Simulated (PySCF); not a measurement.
**Vertical ionisation energy: calculation against experiment**

Energies: ωB97X-D3(BJ)/ma-def2-TZVP (PySCF, density fitting, integration grid level 2) on PBE0-D3(BJ)/ma-def2-SVP structures. ωB97X-D3(BJ) is ωB97X-V with D3(BJ) in place of VV10.

```tsv
molecule	computed / eV	measured / eV	difference
catechol, Oc1ccccc1O (C6H6O2)	8.10	8.56	-0.46
2-cyano-2-propyl radical, C[C](C)C#N (C4H6N•, doublet)	8.66	8.56	0.10
allyltrimethylsilane, C=CC[Si](C)(C)C (C6H14Si)	8.91	9.00	-0.09
CN1CCCC1=O (C5H9NO)	9.06	9.17	-0.11
Fc1ccc(F)cc1 (C6H4F2)	9.23	9.34	-0.12
3,3-dimethyl-1,4-pentadiene, C=CC(C)(C)C=C (C7H12)	9.54	9.55	-0.01
tetrasilane, [SiH3][SiH2][SiH2][SiH3] (H10Si4)	9.61	9.62	-0.01
gallium tribromide, [Br][Ga]([Br])[Br] (Br3Ga)	11.25	10.94	0.31
```

Measured values: NIST Chemistry WebBook, evaluated or the median of agreeing entries (photoelectron band maxima). Mean signed difference -0.05 eV, mean absolute 0.15 eV, over these rows.

catechol: the gap is larger than usual, and may come from another state, site, conformer or species, from an onset or band maximum that doesn't mark the energy named, from the functional or basis, or from an outlying measurement.

**Question.** What do calculation and experiment give for tropone, `O=c1cccccc1` (C7H6O)?

**Answer.** Computed 8.80 eV, measured 8.89 eV.

Differences come from unrounded values, so a last digit can differ from that of the printed terms.

Cost: 9 timed runs behind this (inputs of 4 to 21 atoms) took 4.3 to 31 min of wall time each (median 13 min), on one thread of various Arm Neoverse and Intel Xeon processors. The hosts were shared, so the times are rough.
